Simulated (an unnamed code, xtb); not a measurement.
# Two structures of C4H10AlB

We compare I, `B[CH2][Al]([CH3])[CH]=C`, a singlet, with II, a singlet given by its coordinates. Both are isolated molecules in the gas phase, relaxed with r2SCAN-D4/def2-SVP; the shapes shown needn't be the lowest conformers.

I (Å):

```xyz
16

C    -0.9358   -0.8101   -1.5618
C    -0.1238    2.4722   -1.2214
C    -1.3571    0.6640    1.4359
C    -1.6724   -0.5322    1.9732
Al   -0.7680    0.8182   -0.4124
B     0.3122   -1.5703   -1.1724
H     1.3843   -1.3014   -1.6772
H     0.2960   -2.3876   -0.2758
H    -1.9100   -1.2394   -1.2723
H    -0.9503   -0.3427   -2.5614
H     0.7887    2.3034   -1.8198
H     0.0981    3.2617   -0.4845
H    -0.8724    2.8873   -1.9214
H    -1.4301    1.5305    2.1124
H    -1.6283   -1.4618    1.3883
H    -1.9840   -0.6545    3.0204
```

II (Å):

```yaml
atoms:
  - { symbol: C, position_ang: [0.2386, 0.8634, -2.5182] }
  - { symbol: C, position_ang: [-1.3134, -0.5827, 0.2044] }
  - { symbol: C, position_ang: [-0.4615, -0.3883, 1.2739] }
  - { symbol: C, position_ang: [0.5880, -1.3461, 1.6230] }
  - { symbol: Al, position_ang: [0.5632, -0.4473, -1.0900] }
  - { symbol: B, position_ang: [1.7536, -0.9538, 0.4920] }
  - { symbol: H, position_ang: [1.6740, 0.3265, 0.2821] }
  - { symbol: H, position_ang: [2.9104, -1.2314, 0.7138] }
  - { symbol: H, position_ang: [-0.1344, 1.8225, -2.1182] }
  - { symbol: H, position_ang: [-0.5091, 0.5048, -3.2465] }
  - { symbol: H, position_ang: [1.1628, 1.0780, -3.0823] }
  - { symbol: H, position_ang: [-2.0393, 0.1841, -0.0856] }
  - { symbol: H, position_ang: [-1.5347, -1.6125, -0.1128] }
  - { symbol: H, position_ang: [-0.4083, 0.6113, 1.7278] }
  - { symbol: H, position_ang: [0.2742, -2.3968, 1.5292] }
  - { symbol: H, position_ang: [1.0029, -1.1673, 2.6284] }
```

Close contacts (Å): C1–Al5 1.97, C2–C3 1.38, C2–Al5 2.28, C3–C4 1.46, C4–B6 1.67, Al5–B6 2.04, C1–H9 1.10, C1–H10 1.10, C1–H11 1.10, C2–H12 1.10, C2–H13 1.10, C3–H14 1.10, C4–H15 1.10, C4–H16 1.10, Al5–H7 1.93, B6–H7 1.30, B6–H8 1.21.

Estimate which is lower in electronic energy at CCSD(T)/def2-SVP + ΔMP2/def2-TZVPP, and by roughly how much.

The CCSD(T)/def2-SVP + ΔMP2/def2-TZVPP calculation puts structure I lower, by 18.1 kcal/mol.

The same difference at several levels:

| level | geometry | E(II) − E(I) (kcal/mol) | departure from the last row (kcal/mol) | job, with rough time for the two |
| --- | --- | --- | --- | --- |
| r2SCAN-D4/def2-SVP | r2SCAN-D4/def2-SVP | +11.7 | −6.4 | optimisation, 1.9 min |
| HF/def2-SVP | r2SCAN-D4/def2-SVP | +34.3 | +16.1 | part of the CCSD(T) run |
| MP2/def2-SVP | r2SCAN-D4/def2-SVP | +17.1 | −1.0 | part of the CCSD(T) run |
| CCSD(T)/def2-SVP | r2SCAN-D4/def2-SVP | +17.6 | −0.5 | single point |
| CCSD(T)/def2-SVP + ΔMP2/def2-TZVPP | r2SCAN-D4/def2-SVP | +18.1 |  | single point, 39 s |

None of the levels shown reverses the order. The largest departure from CCSD(T)/def2-SVP + ΔMP2/def2-TZVPP is that of HF/def2-SVP, 16.1 kcal/mol. Levels run at GFN2-xTB geometries aren't shown. The last row adds to CCSD(T) the change of the MP2 difference between the two basis sets, here +0.5 kcal/mol.

With thermal terms from frequencies at re-optimised GFN2-xTB minima (ideal gas, soft modes damped towards free rotors, one conformer each, 298.15 K, 1 atm): the zero-point term adds +2.3 kcal/mol; ΔH is +19.5 and ΔG +22.1 kcal/mol.

The correlated steps freeze 10 core orbitals. Run with the unnamed code, xtb 6.7.1; the last row on 2 threads of Intel(R) Xeon(R) 6975P-C (Granite Rapids) on a shared host.
